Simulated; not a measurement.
Isoelectronic series with 7 electrons, each ion in its NIST ground configuration. Calculated with a radial shooting solver on a logarithmic mesh with Libxc functionals: scalar-relativistic Kohn-Sham, PBE, spin-polarised, spherical densities, finite nucleus; open shells are filled with parallel spins first (spin-orbit coupling, left out, can overturn this in heavy ions); Fermi nuclear charge, rms radius of each element as measured or else 0.836 A^(1/3) + 0.57 fm. Total energies (hartree) and mean radii <r> (bohr) (* marks an orbital that is empty in some or all of the ions):

| ion | configuration | E (hartree) | 2p down* | 2p up | 2s down | 2s up | 1s down |
|---|---|---|---|---|---|---|---|
| N | [He] 2s2 2p3 | -54.56778 | 1.650 | 1.435 | 1.364 | 1.304 | 0.2294 |
| P8+ | [He] 2s2 2p3 | -306.27108 | 0.4307 | 0.4223 | 0.4808 | 0.4739 | 0.1031 |
| V16+ | [He] 2s2 2p3 | -769.44460 | 0.2532 | 0.2505 | 0.2908 | 0.2883 | 0.06614 |
| Ga24+ | [He] 2s2 2p3 | -1448.73608 | 0.1790 | 0.1777 | 0.2074 | 0.2061 | 0.04841 |
| Ag40+ | [He] 2s2 2p3 | -3487.05880 | 0.1120 | 0.1115 | 0.1297 | 0.1292 | 0.03101 |
| Cs48+ | [He] 2s2 2p3 | -4869.3398 | 0.09390 | 0.09353 | 0.1082 | 0.1078 | 0.02603 |
| Eu56+ | [He] 2s2 2p3 | -6515.6411 | 0.08053 | 0.08026 | 0.09209 | 0.09184 | 0.02226 |
| Lu64+ | [He] 2s2 2p3 | -8448.9679 | 0.07024 | 0.07003 | 0.07949 | 0.07930 | 0.01927 |
| Au72+ | [He] 2s2 2p3 | -10699.9215 | 0.06204 | 0.06188 | 0.06927 | 0.06913 | 0.01683 |
| Fr80+ | [He] 2s2 2p3 | -13308.9579 | 0.05533 | 0.05520 | 0.06072 | 0.06061 | 0.01477 |
| Am88+ | [He] 2s2 2p3 | -16332.1145 | 0.04973 | 0.04962 | 0.05338 | 0.05330 | 0.01298 |
| Lr96+ | [He] 2s2 2p3 | -19849.6288 | 0.04496 | 0.04488 | 0.04693 | 0.04687 | 0.01140 |

Cost: 12 timed runs behind this took 0.11 to 0.12 s of wall time each (median 0.11 s), on one thread (processor not recorded).
